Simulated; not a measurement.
PBE exchange is replaced step by step with exact exchange (0 % is PBE, 25 % PBE0; no dispersion term), basis def2-TZVP. System: Cu(CO)(vinyl) (C3H3CuO). Charge 0, multiplicity 1. Geometry: r2SCAN-D4/def2-SVP, each spin state at its own.

The relaxed triplet has other bonds than the singlet, so its gap is one between isomers.

Geometry of the singlet:

```xyz
8

Cu   -0.221   -0.886    0.644
C    -1.125   -2.335    1.231
O    -1.696   -3.251    1.595
C     0.724    0.631    0.015
C     0.332    1.402   -1.021
H     1.667    0.953    0.490
H    -0.586    1.206   -1.592
H     0.905    2.279   -1.362
```

| exact exchange (%) | HOMO (eV) | LUMO (eV) | gap (eV) | triplet − singlet (kJ/mol) |
| --- | --- | --- | --- | --- |
| 5 | -5.93 | -3.06 | 2.87 | 197.5 |
| 10 | -6.13 | -2.87 | 3.26 | 198.5 |
| 15 | -6.34 | -2.69 | 3.65 | 199.4 |
| 25 | -6.75 | -2.32 | 4.43 | 201.3 |
| 35 | -7.17 | -1.94 | 5.22 | 203.1 |
| 50 | -7.78 | -1.37 | 6.41 | 205.9 |

Problem. Fit a straight line to the column «triplet − singlet (kJ/mol)» against the share of exact exchange and predict its value at 0 %.

Solution. With x = exact exchange (%) and y = triplet − singlet (kJ/mol): mean x = 23.33, mean y = 201; Σ(x − x̄)(y − ȳ) = 266.5, Σ(x − x̄)² = 1433; slope b = 0.186, intercept a = ȳ − b·x̄ = 196.7. The residuals of the fitted rows reach 0.1. At x = 0 the line gives 196.7 + (0.186 × 0) = 196.7; the run gave 196.5, 0.2 less than the line.

Timing: 14 timed runs behind this (inputs of 8 atoms) needed 1.9 to 5.5 s of wall time each (median 2.7 s), on 4 threads of Arm Neoverse V2. Launch command: `dft run in.yaml --threads 4 --pin off --events-out ev --progress --plain --max-ram 3916MiB`. The hosts were shared, so the times are rough. The program was a development build.
